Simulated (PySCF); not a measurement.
# Field gradients at the hydrogen positions

Species: C4H9F3N2Si.
Structure used (GFN2-xTB), in Å, numbered top down from 1:
```xyz
19
C4H9F3N2Si angstrom
C     -2.009   -1.181   -0.930
C     -1.766    0.301   -0.697
C     -0.448    0.555   -0.035
N      0.348   -0.340    0.290
Si     1.882   -0.364    1.097
N      2.702   -1.515    0.120
C     -0.133    2.040    0.213
F      0.916    2.453   -0.516
F     -1.151    2.863   -0.090
F      0.171    2.274    1.500
H     -2.969   -1.334   -1.414
H     -1.224   -1.592   -1.558
H     -1.997   -1.714    0.017
H     -2.553    0.729   -0.068
H     -1.785    0.851   -1.643
H      1.487   -0.747    2.459
H      2.712    0.835    1.090
H      3.627   -1.802    0.390
H      2.182   -2.302   -0.234
```

Level: PBE0/pcSseg-1 (PySCF, non-relativistic); Q(2H) = 0.00286 b; rigid geometry, the same for H and D, with no vibrational averaging.

Question: Rank these positions by the coupling χzz of a deuteron there, largest first.
A. H18 (N–H hydrogen)
B. H19 (N–H hydrogen)
C. H17 (Si–H hydrogen)
D. H11 (methyl hydrogen)
E. H15 (methylene hydrogen)
F. H16 (Si–H hydrogen)

Answer: A (292 kHz), B (288 kHz), D (213 kHz), E (200 kHz), C (108 kHz), F (104 kHz).

Tabulate Vzz, the asymmetry η and χzz = 234.96 MHz × Q × Vzz for every hydrogen position.

```json
{"atom": "H11", "bonded to": "C1", "bond length (Å)": "1.086", "Vzz (au)": "0.3173", "η": "0.02", "χzz (kHz)": "213"}
{"atom": "H12", "bonded to": "C1", "bond length (Å)": "1.086", "Vzz (au)": "0.3162", "η": "0.04", "χzz (kHz)": "213"}
{"atom": "H13", "bonded to": "C1", "bond length (Å)": "1.086", "Vzz (au)": "0.3161", "η": "0.04", "χzz (kHz)": "212"}
{"atom": "H14", "bonded to": "C2", "bond length (Å)": "1.094", "Vzz (au)": "0.2978", "η": "0.05", "χzz (kHz)": "200"}
{"atom": "H15", "bonded to": "C2", "bond length (Å)": "1.094", "Vzz (au)": "0.2979", "η": "0.05", "χzz (kHz)": "200"}
{"atom": "H16", "bonded to": "Si5", "bond length (Å)": "1.469", "Vzz (au)": "0.1553", "η": "0.01", "χzz (kHz)": "104"}
{"atom": "H17", "bonded to": "Si5", "bond length (Å)": "1.458", "Vzz (au)": "0.1614", "η": "0.04", "χzz (kHz)": "108"}
{"atom": "H18", "bonded to": "N6", "bond length (Å)": "1.006", "Vzz (au)": "0.4341", "η": "0.16", "χzz (kHz)": "292"}
{"atom": "H19", "bonded to": "N6", "bond length (Å)": "1.007", "Vzz (au)": "0.4280", "η": "0.15", "χzz (kHz)": "288"}
```

Average by the element that carries the hydrogen.

on C: 208 kHz over 5 positions, mean bond length 1.089 Å; on Si: 106 kHz over 2 positions, mean bond length 1.464 Å; on N: 290 kHz over 2 positions, mean bond length 1.006 Å.

Give the 2H NMR doublet splittings at H15 for a magnetic field along the z, y and x axes of the gradient: 3χ/2, 3χ(1 + η)/4, 3χ(1 − η)/4.

With |χ| = 200.2 kHz and η = 0.048: 300, 157 and 143 kHz, to first order and without motion.

The structure is a single GFN2-xTB conformer in the gas phase; no vibrational or solvent corrections. GFN2-xTB bond lengths can be off by several hundredths of an ångström, more for odd bonds, and the gradients follow them. With so small a basis the couplings can be 20 % off.

These values come from a run that also computed NMR shieldings. On an Arm Neoverse N1 with one thread, no GPU, shared host with 64 logical CPUs at a one-minute load of 56, this took 83 s and 0.97 GiB of memory at its peak.
